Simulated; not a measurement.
Basis-set extrapolation for C2H5BOSi (PBE0-D4/def2-TZVP geometry, frozen core). Multiplicity 1, RHF reference.

```json
{"": "HF", "def2-TZVPP": "-467.195313", "def2-QZVPP": "-467.212152"}
{"": "MP2 correlation", "def2-TZVPP": "-0.754701", "def2-QZVPP": "-0.807244"}
{"": "CCSD(T) correlation", "def2-TZVPP": "-0.825333", "def2-QZVPP": "not run"}
```

Energies in hartree. Use E(X) = E(∞) + A·exp(−7.88·√X) for Hartree–Fock and E(X) = E(∞) + B·X^(−2.97) for correlation, with X = 3 and 4, and add CCSD(T) minus MP2 of the smaller set to the MP2 limit.

Task: What is the CCSD(T) energy at the basis-set limit?

Result: HF limit: -467.212152 + (-0.016839) × 0.13774 = -467.21447. MP2 limit: -0.807244 + (-0.052543) × 0.74074 = -0.84616. Higher-order term: -0.825333 − (-0.754701) = -0.07063. Total: -468.13126 hartree, 3.01 eV below CCSD(T)/def2-TZVPP.

Wall times of runs on this molecule (10 atoms): PBE0-D4/def2-TZVPP single point, 2.5 s; CCSD(T)/def2-TZVPP single point, 3.3 min. They ran on 2 threads of Intel Xeon Platinum 8581C. The hosts were shared, so the times are rough. The program was a development build.
